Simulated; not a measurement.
The numbers below are computed, except where a source is named.
Task: All-electron atom: neutral tennessine in [Rn] 5f14 6d10 7p5 6f2 (a chosen configuration; the ground configuration is not known). Code: a radial shooting solver on a logarithmic mesh with Libxc functionals. Model: Dirac Kohn-Sham, exchange-only LDA, spin-unpolarised, spherical densities, point nucleus; open shells are shared between the two j in proportion to 2j + 1. Some entries of the table are withheld. Estimate them.

| orbital | occ. | eigenvalue (eV) | <r> (bohr) | <r^2> (bohr^2) |
|---|---|---|---|---|
| 1s1/2 | 2 | -218976.8 | 0.008834 | 0.0001164 |
| 2s1/2 | 2 | -45594.77 | 0.03633 | (1) |
| 2p1/2 | 2 | -44162.06 | 0.02789 | 0.001043 |
| 2p3/2 | 4 | -29996.28 | 0.04239 | 0.002199 |
| 3s1/2 | 2 | -12347.43 | 0.09751 | 0.01108 |
| 3p1/2 | 2 | -11729.45 | 0.09006 | 0.009663 |
| 3p3/2 | 4 | -8271.123 | 0.1160 | 0.01571 |
| 3d3/2 | 4 | -7451.228 | 0.09855 | 0.01143 |
| 3d5/2 | 6 | -6904.296 | 0.1053 | 0.01292 |
| 4s1/2 | 2 | -3624.325 | 0.2097 | 0.04996 |
| 4p1/2 | 2 | -3334.867 | 0.2056 | 0.04848 |
| 4p3/2 | 4 | -2334.146 | 0.2524 | 0.07250 |
| 4d3/2 | 4 | -1931.327 | (2) | 0.06821 |
| 4d5/2 | 6 | -1780.601 | (3) | 0.07477 |
| 4f5/2 | 6 | -1253.566 | 0.2338 | 0.06299 |
| 4f7/2 | 8 | -1208.563 | 0.2393 | 0.06582 |
| 5s1/2 | 2 | -1002.522 | 0.4118 | 0.1901 |
| 5p1/2 | 2 | -873.5295 | 0.4180 | 0.1967 |
| 5p3/2 | 4 | -576.2101 | 0.5075 | 0.2891 |
| 5d3/2 | 4 | (4) | 0.5310 | 0.3194 |
| 5d5/2 | 6 | (5) | 0.5560 | 0.3499 |
| 6s1/2 | 2 | -220.2645 | 0.8182 | (6) |
| 6p1/2 | 2 | -171.5077 | 0.8647 | 0.8347 |
| 5f5/2 | 6 | -155.1072 | 0.6205 | 0.4444 |
| 5f7/2 | 8 | -145.9609 | 0.6350 | 0.4653 |
| 6p3/2 | 4 | -101.7692 | 1.078 | 1.298 |
| 6d3/2 | 4 | -46.5480 | 1.293 | 1.888 |
| 6d5/2 | 6 | -40.0893 | 1.373 | 2.131 |
| 7s1/2 | 0 | -35.7748 | 1.807 | 3.636 |
| 7p1/2 | 1.66667 | -22.8837 | 2.062 | 4.763 |
| 7p3/2 | 3.33333 | -12.7961 | 2.706 | 8.215 |
| 7d3/2 | 0 | -3.0889 | 4.395 | 22.35 |
| 7d5/2 | 0 | -2.6869 | 4.742 | 26.04 |
| 6f5/2 | 0.857143 | -0.2142 | 9.355 | 119.7 |
| 6f7/2 | 1.14286 | -0.1791 | 10.57 | 148.3 |

Result: 
(1) 2s1/2 <r^2> (bohr^2): 0.001644
(2) 4d3/2 <r> (bohr): 0.2433
(3) 4d5/2 <r> (bohr): 0.2551
(4) 5d3/2 eigenvalue (eV): -402.7763
(5) 5d5/2 eigenvalue (eV): -362.8220
(6) 6s1/2 <r^2> (bohr^2): 0.7449

Cost: the run behind this took 0.45 s of wall time on one thread (processor not recorded).
